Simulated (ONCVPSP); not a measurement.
**Pa (Z = 91): ONCV pseudisation with PBE, scalar-relativistic reference atom.**

ONCVPSP 4.0.1 input, shortened (lines: element, Z, core and valence counts, functional; n l f; lmax; l rc ep ncon nbas qcut; lloc lpopt rc5 dvloc0; l nproj debl; icmod fcfact rcfact), PBE, scalar-relativistic:

```
  Pa 91.00   14    3        4      upf
    1    0    2.00
    2    0    2.00
    2    1    6.00
    3    0    2.00
    3    1    6.00
    3    2   10.00
    4    0    2.00
    4    1    6.00
    4    2   10.00
    4    3   14.00
    5    0    2.00
    5    1    6.00
    5    2   10.00
    6    0    2.00
    5    3    2.00
    6    1    6.00
    6    2    1.00
    3
    0    2.40    0.20    5   10    2.40
    1    1.75    0.00    4    9    5.40
    2    2.65    0.00    3    5    3.00
    3    1.40    0.00    4    7    7.50
    4    5    1.00    4.00
    0    2    3.20
    1    3    3.80
    2    2    0.70
    3    1    3.90
    0    0.00    0.00
```

Is a potential produced?

No. ONCVPSP 4.0.1 stopped with "test_data: must have ncon+3 <= nbas <= ncon+5, l= 2": the input breaks a rule of the program on the basis size: nbas must lie between ncon + 3 and ncon + 5.

Time and hardware: the ONCVPSP run behind this lasted 0.01 s of wall time on one thread (processor not recorded).
